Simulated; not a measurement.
All-electron atom: U42+ in [Kr] 4d10 4f4 (the NIST ground configuration). All-electron calculation, non-relativistic Kohn-Sham, TPSS, spin-polarised, spherical densities, point nucleus; open shells are filled with parallel spins first (spin-orbit coupling, left out, can overturn this in heavy ions); meta-GGA in the generalised Kohn-Sham scheme; relativity is left out, which matters for an element this heavy. Program: a radial shooting solver on a logarithmic mesh with Libxc functionals.

Normalised radial functions P(r) = r R(r), r in bohr:

r	4s up
0.0009966	0.1433
0.001267	0.1775
0.001611	0.2184
0.002064	0.2678
0.002624	0.3222
0.003336	0.3814
0.00424	0.4417
0.00539	0.4965
0.006853	0.5352
0.008711	0.5427
0.01107	0.4993
0.01408	0.3836
0.0179	0.1790
0.02275	-0.1130
0.02916	-0.4670
0.03706	-0.7673
0.04712	-0.8830
0.0599	-0.6678
0.07614	-0.0760
0.0968	0.7091
0.1231	1.2431
0.1564	1.0340
0.1989	-0.0186
0.2528	-1.3455
0.324	-2.0631
0.4118	-1.7494
0.5236	-0.9370
0.6656	-0.3075
0.8461	-0.0568
1.076	-0.0052

4s up: eigenvalue -2633.0 eV, 3 radial nodes at r = 0.0209, 0.0780, 0.198 bohr, <r> = 0.344 bohr, 90 % of the charge inside 0.486 bohr.

Run time: the calculation behind this took 0.16 s of wall time on one thread (processor not recorded).
